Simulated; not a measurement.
The mendelevium ion Md18+, 83 electrons, occupied as [Xe] 4f14 5d9 5f3 6s2 6f1 (not the ground configuration).

Method: Dirac Kohn-Sham, BLYP, spin-unpolarised, spherical densities, finite nucleus; open shells are shared between the two j in proportion to 2j + 1; Fermi nuclear charge, rms radius 5.89 fm (estimated from 0.836 A^(1/3) + 0.57 fm); computed with a radial shooting solver on a logarithmic mesh with Libxc functionals.

Energy parts (eV):
| part | energy |
|---|---|
| total | -971425.99 |
| kinetic | 1260342.63 |
| electron-nucleus | -2539591.06 |
| Hartree | 322963.52 |
| exchange-correlation | -15141.08 |

Orbitals (lengths in bohr, moments of r in powers of bohr):
orbital      occ.  eigenvalue (eV)   <1/r>       <r^4>
1s1/2           2        -146186.1   146.4   1.173e-07
2s1/2           2        -28654.31   37.89  0.00001510
2p1/2           2        -27782.17   37.99   8.322e-06
2p3/2           4        -21622.72   25.42  0.00001880
3s1/2           2        -7744.023   13.61   0.0005361
3p1/2           2        -7334.232   13.55   0.0004446
3p3/2           4        -5880.199   10.21   0.0008019
3d3/2           4        -5234.957   10.11   0.0004948
3d5/2           6        -4957.782   9.511   0.0005812
4s1/2           2        -2368.127   5.850     0.01035
4p1/2           2        -2175.960   5.748     0.01024
4p3/2           4        -1777.893   4.604     0.01719
4d3/2           4        -1474.632   4.434     0.01701
4d5/2           6        -1404.202   4.222     0.01945
4f5/2           6        -1005.233   3.992     0.01756
4f7/2           8        -985.4407   3.912     0.01869
5s1/2           2        -842.5601   2.706      0.1556
5p1/2           2        -761.1785   2.605      0.1744
5p3/2           4        -651.1717   2.184      0.2795
5d3/2         3.6        -528.9080   2.007      0.3698
5d5/2         5.4        -511.2491   1.930      0.4156
6s1/2           2        -390.7416   1.378       1.786
5f5/2     1.28571        -366.0639   1.649      0.7177
5f7/2     1.71429        -362.1244   1.624      0.7520
6f5/2    0.428571        -209.6966  0.8847       9.106
6f7/2    0.571429        -208.2821  0.8768       9.389

The highest occupied level is 6f7/2 at -208.28 eV. The density falls to 0.001 e/bohr^3 at r = 2.57 bohr. The electron density at the nucleus is 1.329e+07 e/bohr^3.

The calculation behind this took 0.23 s on one thread (processor not recorded).
